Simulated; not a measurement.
```yaml
crystal:
  periodic: [false, false, false]
  atoms:
    - {symbol: Mo, position_ang: [-0.000022, 0.000025, 0.000010]}
    - {symbol: H, position_ang: [0.022696, -0.038239, 3.714793]}
    - {symbol: H, position_ang: [3.494882, 0.023127, -1.259718]}
    - {symbol: H, position_ang: [-1.767529, 3.040770, -1.196380]}
    - {symbol: H, position_ang: [-1.750028, -3.025682, -1.258727]}
basis:
  gaussian: {orbitals: def2-TZVP}
magnetization: {spin_polarized: true, initial_magnetization: 2}
hamiltonian: {xc: {name: r2SCAN0}, dispersion: d4}
scf: {lower_state_search: light}
output: {forces: true}
```

```sh
$ dft run in.yaml --threads 2 --pin off --events-out ev --progress --plain --max-ram 32768MiB --backend cpu
```

Output, abridged:

```
Functional definition: r2SCAN0
554 factors; their error is unknown
mean field evaluation 1: about -1883.3023 eV, gradient 3.9e1 eV
mean field evaluation 2: about -1729.8198 eV, gradient 1.5e2 eV
mean field evaluation 4: about -1838.9859 eV, gradient 8.6e1 eV
mean field evaluation 8: about -1908.3682 eV, gradient 7.1e-1 eV
mean field evaluation 16: about -1900.7451 eV, gradient 1.1e1 eV
mean field evaluation 32: about -1895.9468 eV, gradient 1.5e1 eV
mean field evaluation 64: about -1855.9744 eV, gradient 3.1e1 eV
mean field evaluation 96: about -1892.3360 eV, gradient 1.3e1 eV
mean field evaluation 128: about -1905.1342 eV, gradient 7.8e0 eV
mean field evaluation 160: about -1906.7360 eV, gradient 1.0e0 eV
mean field -1908.45858140 eV, -70.1345592668 hartree, gradient 8.3e-6 eV, S^2 5.724867; 4 other end points of the search recorded, 0 dependent functions left out
reference -1908.45860557 eV, -70.1345601549 hartree; 10, 8 occupied and 54, 56 virtual orbitals, 554 factors
Total energy: -1908.49403497 eV, -70.1358621613 hartree
Atom 0 at    -0.000022     0.000025     0.000010 Å, force     0.000001     0.000007     0.000005 eV/Å
Atom 1 at     0.022696    -0.038239     3.714793 Å, force    -0.001402     0.002361    -0.229197 eV/Å
Atom 2 at     3.494882     0.023127    -1.259718 Å, force    -0.215618    -0.001425     0.077719 eV/Å
Atom 3 at    -1.767529     3.040770    -1.196380 Å, force     0.109054    -0.187612     0.073816 eV/Å
Atom 4 at    -1.750028    -3.025682    -1.258727 Å, force     0.107965     0.186669     0.077657 eV/Å
Dipole moment:    -0.000002    -0.000004    -0.000003 e Å
```

In this input the geometry is stretched to more than twice its size. The calculation finished and met its thresholds. The result belongs to that input, not to the species as meant.

In the def2 sets Mo takes a core potential; there is no spin–orbit coupling. The charge 0 triplet is spin-contaminated (final ⟨S²⟩ up to 5.72, 2.00 for a pure state).
